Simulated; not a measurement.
`C=C(F)[SiH2]S` + H₂Te → `S[SiH2][TeH]` + `C=CF` at 500 K and 1 bar (ligand exchange at the Si–C bond).

Computed with an electronic-structure code on PBE0-D4/def2-TZVP structures; ΔE is electronic, products minus reactants. CBS: MP2 limit from def2 TZ/QZ plus the TZ coupled-cluster correction, frozen cores. Elements past krypton have def2 core potentials. For Te outer-core shells are correlated without core-valence functions, which leaves a few kJ/mol of doubt a bond. One conformer a species, not always the lowest.

```json
{"species": "`C=C(F)[SiH2]S`", "CCSD(T)/CBS energy (Eh)": "-865.75465", "H − E (kJ/mol)": "208.6", "S (J/(mol·K))": "420.1"}
{"species": "H₂Te", "CCSD(T)/CBS energy (Eh)": "-268.91024", "H − E (kJ/mol)": "48.9", "S (J/(mol·K))": "247.6"}
{"species": "`S[SiH2][TeH]`", "CCSD(T)/CBS energy (Eh)": "-957.02579", "H − E (kJ/mol)": "127.8", "S (J/(mol·K))": "395.6"}
{"species": "`C=CF`", "CCSD(T)/CBS energy (Eh)": "-177.66469", "H − E (kJ/mol)": "139.4", "S (J/(mol·K))": "282.9"}
```

H − E and S are ideal-gas, rigid-rotor, harmonic terms from PBE0-D4/def2-TZVP, for one conformer and one mirror image of each species. 1 Eh = 2625.50 kJ/mol, R = 8.31446 J/(mol·K).

**Question.** By hand: ΔE, ΔH, ΔS and ΔG.

**Answer.** ΔE = (-957.02579) + (-177.66469) − (-865.75465) − (-268.91024) = -0.02559 Eh = -67.2 kJ/mol. Δ(H − E) = 127.8 + 139.4 − 208.6 − 48.9 = 9.7, so ΔH = -57.5 kJ/mol. ΔS = 395.6 + 282.9 − 420.1 − 247.6 = 10.8 J/(mol·K). ΔG = -57.5 − 500 × (10.8)/1000 = -62.9 kJ/mol.

**Question.** By hand: the equilibrium constant, and the temperature at which ΔG would vanish if ΔH and ΔS stayed fixed.

**Answer.** log₁₀ K = −ΔG/(RT ln 10) = 6.6. ΔH and −TΔS have one sign here, so there is no such temperature.

The number of gas molecules stays the same, so ΔS is small and ΔH decides. A doubt of 5 kJ/mol in ΔE shifts log₁₀ K by 0.5 here. Other conformers and mirror images would add mixing entropy, several J/(mol·K) or more a flexible species. Modes under 60 cm⁻¹, often nearly free rotors, make the harmonic entropy too high. These are equilibria of isolated gas molecules and say nothing of rates. Largest T1 diagnostic: 0.012 (customary marks: 0.02 for closed shells, 0.045 for open ones).

ΔS is within the doubt of such terms, so its sign, and with it that verdict, could turn.

Wall-clock times of runs on species here (3 to 10 atoms): PBE0-D4/def2-TZVP relaxation (4 runs), 1.4 to 40 s each; PBE0-D4/def2-TZVP vibrational analysis (4 runs), 1.5 s to 1.9 min each. They ran on 2 to 4 threads of AMD EPYC 9R45 or Arm Neoverse V1 (where recorded). Some hosts were shared, and the program was a development build.
